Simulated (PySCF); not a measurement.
Substituent chemical shifts

Parent skeleton `[CH2:1]1[CH2:2][NH:3][SiH2:4][NH:5]1`; one hydrogen on atom 4 is replaced by X. Hydrogens on one atom are averaged.

All values are calculated (PySCF 2.14): coordinates at the PBE0-D3(BJ)/def2-SVP level, GIAO PBE0/pcSseg-1 shieldings. In vacuum, relativity neglected, equivalent nuclei averaged, one conformer.

δ = σ(ref) − σ, references computed at the same level: ¹³C (σref 184.41) and ²⁹Si (σref 351.99) and ¹H (σref 31.27) against TMS; ¹⁵N (σref 265.67) against NH3.

Parent (X = H): C1/C2 46.9, N3/N5 18.7, Si4 -23.8, H(C1)/H(C2) 3.13, H(Si4) 5.22 ppm. Effects are Δδ = δ(X) − δ(H), positive for deshielding.

Question: Give Δδ (ppm) for X = NMe2, CHO, cPent.

Answer: 
```csv
X,SMILES,C1/C2,N3/N5,Si4,H(C1)/H(C2),H(Si4)
NMe2,CN(C)[SiH]1NCCN1,-0.7,+17.7,-0.8,-0.02,-0.42
CHO,O=C[SiH]1NCCN1,+0.2,+7.2,-13.4,+0.18,-0.76
cPent,C1CCC([SiH]2NCCN2)C1,+0.1,+10.4,+25.8,+0.01,-0.39
```

Question: Which position responds most, and to which substituents?

Answer: Si4: from -13.4 ppm with CHO to +25.8 ppm with cPent.

Experimental scales use liquid or dissolved standards, which lie at an offset from isolated NH3 (liquid NH3: subtract about 20 ppm).

Timing: 4 timed runs behind this (PBE0/pcSseg-1 NMR shielding; inputs of 13 to 26 atoms) took 10 s to 2 min of wall time each, on one thread of Arm Neoverse N1 or Intel Xeon at 2.5 GHz (where recorded). Some hosts were shared with other jobs, which can slow a run.
